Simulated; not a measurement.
The numbers below are computed, except where a source is named.
Neutral bohrium, configuration [Rn] 5f13 6d6 7s2 (not the ground configuration).

Level of theory: scalar-relativistic Kohn-Sham, PBE, spin-unpolarised, spherical densities, point nucleus (a radial shooting solver on a logarithmic mesh with Libxc functionals).

Energy parts (hartree):
part                        energy
total                  -41567.9011
kinetic                 53655.2519
electron-nucleus      -109579.6511
Hartree                 14982.4274
exchange-correlation     -625.9294

Orbitals (lengths in bohr, moments of r in powers of bohr):
orbital  occ.  eigenvalue (hartree)   <1/r>       <r^4>      <r>      <r^2>
1s          2             -6276.862   169.8   8.163e-08  0.01062  0.0001632
2s          2             -1249.954   39.96  0.00001027  0.04463   0.002391
2p          6             -963.3172   29.46  0.00001161  0.04412   0.002397
3s          2             -330.5242   14.35   0.0003642   0.1161    0.01549
3p          6             -253.6317   11.50   0.0005121   0.1247    0.01808
3d         10             -203.4106   10.43   0.0004077   0.1146    0.01533
4s          2             -91.92720   6.273    0.006889   0.2482    0.06954
4p          6             -67.05165   5.191     0.01076   0.2757    0.08630
4d         10             -47.91550   4.661     0.01311   0.2847    0.09307
4f         14             -29.47271   4.313     0.01239   0.2720    0.08545
5s          2             -22.75092   2.944      0.1041   0.4949     0.2738
5p          6             -14.60785   2.436      0.1860   0.5689     0.3631
5d         10              -7.79755   2.070      0.3320   0.6470     0.4743
5f         13              -1.53261   1.597       1.092   0.8165     0.7837
6s          2              -3.75925   1.302       2.054    1.039      1.205
6p          6              -1.70082  0.9965       5.511    1.311      1.929
6d          6              -0.19217  0.6198       54.39    2.103      5.263
7s          2              -0.27818  0.4500       128.8    2.813      8.991

The highest occupied level is 6d at -5.229 eV. The density falls to 0.001 e/bohr^3 at r = 4.65 bohr.

The run behind this took 0.29 s (wall time) on one thread (processor not recorded).
